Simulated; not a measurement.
Program: an electronic-structure code. Geometries: PBE0-D4/def2-TZVP. ΔE: electronic, gas phase. CCSD(T)/CBS is the MP2 limit (def2-TZVPP, def2-QZVPP) plus CCSD(T) − MP2 in def2-TZVPP, frozen cores. DFT in def2-TZVPP. Scalar relativity is left out up to krypton. One conformer a species, not always the lowest.

Reaction (formal exchange of groups at a Zn–C bond): `CC[CH2][ZnH]` + `B[SiH2]O` → `O[SiH2][BH][ZnH]` + `CCC`

`CC[CH2][ZnH]`:

```xyz
12

C    -1.278    0.245   -0.616
C    -0.311    0.730    0.451
C     1.113    0.216    0.249
Zn    1.303   -1.732    0.203
H    -1.371   -0.847   -0.603
H    -2.279    0.660   -0.480
H    -0.933    0.529   -1.615
H    -0.317    1.828    0.457
H    -0.684    0.429    1.436
H     1.514    0.608   -0.694
H     1.773    0.603    1.035
H     1.470   -3.270    0.177
```

`B[SiH2]O`:

```xyz
8

B     1.338    0.308   -0.141
Si   -0.650    0.250    0.116
O    -1.414   -1.125   -0.397
H     2.006   -0.648   -0.411
H     1.916    1.343    0.027
H    -1.325    1.360   -0.607
H    -0.861    0.473    1.583
H    -1.010   -1.962   -0.171
```

`O[SiH2][BH][ZnH]`:

```xyz
9

O    -1.628    0.614    0.151
Si   -0.488    0.211   -0.988
B     1.152   -0.435   -0.059
Zn    1.254   -0.529    2.011
H    -2.471    0.943   -0.165
H    -1.028   -0.844   -1.904
H    -0.177    1.399   -1.846
H     2.065   -0.763   -0.765
H     1.321   -0.595    3.564
```

`CCC`:

Cartesian coordinates in Å:
```
C -0.862 0.259 0.918
C 0.040 0.550 -0.270
C 0.832 -0.666 -0.717
H -0.279 -0.082 1.779
H -1.583 -0.528 0.679
H -1.424 1.144 1.225
H -0.565 0.920 -1.106
H 0.729 1.362 -0.015
H 1.474 -0.438 -1.572
H 0.166 -1.483 -1.010
H 1.471 -1.038 0.089
```

Q: Is it downhill or uphill in electronic energy at CCSD(T)/CBS, and by how much? (Estimate.)

A: Computed: Downhill: ΔE = -26.2 kJ/mol.

Q: What do these levels give: PBE-D4, r2SCAN-D4, PBE, PBE0, HF/def2-QZVPP, SCS-MP2/def2-QZVPP? (Estimate.)

A: the program gave: PBE-D4 -30.4, r2SCAN-D4 -28.0, PBE -31.5, PBE0 -32.3, HF/def2-QZVPP -33.0, SCS-MP2/def2-QZVPP -21.3 kJ/mol.

Largest T1 diagnostic among the species: 0.014.

In def2-TZVPP, CCSD(T) changes the Hartree–Fock value by +7.7 kJ/mol (the triples alone add +1.5 kJ/mol) and MP2 by +14.6 kJ/mol.

Wall times of runs on species here (8 to 12 atoms): PBE-D4/def2-TZVPP single point (4 runs), 1.9 to 3.1 s each on 2 to 4 threads; PBE0-D4/def2-TZVPP single point (4 runs), 2 to 3.7 s each on 2 to 4 threads; r2SCAN-D4/def2-TZVPP single point (4 runs), 3.3 to 6.5 s each on 2 to 4 threads; PBE0-D4/def2-TZVP relaxation (4 runs), 12 to 44 s each on 2 to 4 threads; CCSD(T)/def2-TZVPP single point (2 runs), 22 to 55 s each on 2 threads; PBE0-D4/def2-TZVP vibrational analysis (2 runs), 49 s to 1.7 min each on 2 threads. They ran on Arm Neoverse V1 or Arm Neoverse V2 (where recorded). Some hosts were shared, and the program was a development build.
